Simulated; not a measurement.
Reactions of AlH$_{5}$O$_{2}$Si, SMILES `O[SiH2][O][AlH2]`.

Calculated with an electronic-structure code (gas phase, PBE0-D4/def2-TZVP geometries, no zero-point term in ΔE). CCSD(T)/CBS adds triple-zeta CCSD(T) − MP2 to the extrapolated MP2 energy (def2 sets, frozen cores). This one scheme is used for every species. Functionals use def2-TZVPP. For Se outer-core shells are correlated without core-valence functions, which leaves a few kJ/mol of doubt a bond. Scalar relativity is left out up to krypton. One conformer a species, not always the lowest.

```tsv
reaction	r2SCAN-D4 (kcal/mol)	CCSD(T)/CBS(def2) (kcal/mol)
`O[SiH2][O][AlH2]` + `NC(O)(F)C=S` → `NC(O)(F)[SiH2]O` + `[AlH2][O]C=S`	35.4	39.6
`O[SiH2][O][AlH2]` + `O[SiH](O)S` → `O[SiH2]S[SiH](O)O` + `[OH][AlH2]`	10.6	12.0
`O[SiH2][O][AlH2]` + `O=C(O[SiH3])[SiH2]F` → `O=[C]([AlH2])O[SiH3]` + `O[SiH2]O[SiH2]F`	7.8	6.4
`O[SiH2][O][AlH2]` + `N[SiH](O)O` → `O[SiH2]N[SiH](O)O` + `[OH][AlH2]`	11.8	12.4
`O[SiH2][O][AlH2]` + H₂Se → `[AlH2][SeH]` + `O[SiH2]O`	7.6	7.8
```

Largest T1 diagnostic: 0.018, for `[AlH2][O]C=S`.

Wall times of runs on species here: PBE0-D4/def2-TZVP vibrational analysis (10 runs), 4.5 s to 2.1 min each. They ran on 2 to 4 threads of various AMD EPYC and Arm Neoverse processors (where recorded), plus one NVIDIA H100 GPU for one of the runs. Some shared hosts and GPUs; development build.
